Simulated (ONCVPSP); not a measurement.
## Plane-wave convergence, ONCV potential for fermium

Fm (Z = 100), optimised norm-conserving Vanderbilt (ONCV), made with ONCVPSP 4.0.1 (LDA (Perdew-Wang 92), fully relativistic). Core [Xe] 4f14 5d10, reference 5f12 6s2 6p6 7s1 7p1. Waves: 6s+7s: rc 2.15 bohr, ncon 4, nbas 9, qcut 5.6 1/bohr, 2 projectors; 6p+7p: rc 2.50 bohr, ncon 4, nbas 8, qcut 5.9 1/bohr, 2 projectors; d scattering state at 0.21 Ha: rc 2.60 bohr, ncon 3, nbas 6, qcut 3.4 1/bohr, 2 projectors, debl 1.2 Ha; 5f: rc 1.10 bohr, ncon 4, nbas 9, qcut 16.5 1/bohr, 2 projectors, debl 3.7 Ha. Local part: polynomial inside 0.70 bohr (lpopt 5, dvloc0 6 Ha). Core correction: Teter function, fcfact 1.5, rcfact 1.15.

Open shells are filled in proportion to 2j + 1.

In the d channel the program set the typed energies aside and used 0.050, 1.250 Ha (j = l + 1/2; the other j can differ).

**Question.** For each optimised wave give the share of its norm inside rc, the residual kinetic energy above qcut (Ha) and the cutoffs (Ha) for errors of 10, 1, 0.1 and 0.01 mHa per electron.

**Answer.**

```csv
wave,norm inside rc,residual KE,10 mHa,1 mHa,0.1 mHa,0.01 mHa
6s,0.973,4.8e-06,7.5,10.8,13.0,14.9
7s,0.085,7.2e-06,4.0,10.3,13.0,15.6
6p j=3/2,0.906,7.1e-08,4.4,6.0,11.5,13.8
7p j=3/2,0.027,4.3e-08,2.7,4.3,8.8,12.7
6p j=1/2,0.974,5.4e-09,7.1,9.4,11.3,13.0
7p j=1/2,0.052,6.9e-08,4.5,6.7,8.5,10.1
d projector 1 j=5/2,0.087,1.7e-04,2.9,4.6,6.4,17.6
d projector 2 j=5/2,0.137,3.3e-03,4.9,6.8,11.5,19.9
d projector 1 j=3/2,0.426,1.1e-03,4.2,5.9,16.9,27.6
d projector 2 j=3/2,0.138,5.7e-03,5.3,7.3,13.4,21.9
5f j=7/2,0.565,3.1e-07,73.7,91.0,105.2,116.9
f projector 2 j=7/2,0.058,8.7e-08,66.5,86.3,102.8,116.3
5f j=5/2,0.596,1.3e-07,75.5,92.5,106.5,118.0
f projector 2 j=5/2,0.057,1.0e-07,67.8,87.5,103.9,117.0
```

The occupied waves need 93 Ha and 107 Ha for 1 and 0.1 mHa. Note: ghosts flagged at negative energy: s at -792.7 eV, p3/2 at -480.7 eV, d5/2 at -104.8 eV, p1/2 at -378.1 eV, d3/2 at -647.1 eV; GHOST(+) flagged for s at 22.1 eV, d3/2 at 107.3 eV. A true bound ghost makes a file unfit for plane-wave use.

Cost: the ONCVPSP run behind this took 9 s of wall time on one thread (processor not recorded).
